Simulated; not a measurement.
The gold ion Au2+, 77 electrons, occupied as [Kr] 4d10 4f14 5s2 5p5 5d10 (not the ground configuration). All-electron calculation, Dirac Kohn-Sham, LDA (Slater exchange, Perdew-Wang correlation), spin-unpolarised, spherical densities, finite nucleus; open shells fill j = l - 1/2 first; Fermi nuclear charge, rms radius 5.4371 fm. Program: a radial shooting solver on a logarithmic mesh with Libxc functionals.

Radial electron density D(r) = 4 pi r^2 rho(r):

r (bohr),D(r) (e/bohr)
0.002291,33.62
0.003056,47.71
0.004076,65.03
0.005393,83.57
0.007192,101.1
0.009593,112.5
0.01269,113.8
0.01693,106.6
0.02258,101.2
0.02988,110.6
0.03985,134.2
0.05315,146.8
0.07032,130.8
0.09379,115.5
0.1251,131.4
0.1655,130.0
0.2208,87.90
0.2921,77.77
0.3896,88.69
0.5196,60.61
0.6875,30.72
0.9169,21.22
1.223,14.88
1.618,7.623
2.158,2.699
2.879,0.6085
3.809,0.07602
5.08,0.003631

D(r) has 4 maxima, at r = 0.0114, 0.0519, 0.144, 0.374 bohr, and minima at 0.0224, 0.0930, 0.265 bohr, inside which lie 2.03, 11.09, 29.99 electrons.

The calculation behind this needed 0.21 s of wall time on one thread of Arm Neoverse N1. The host was shared with other jobs, which can slow a run.
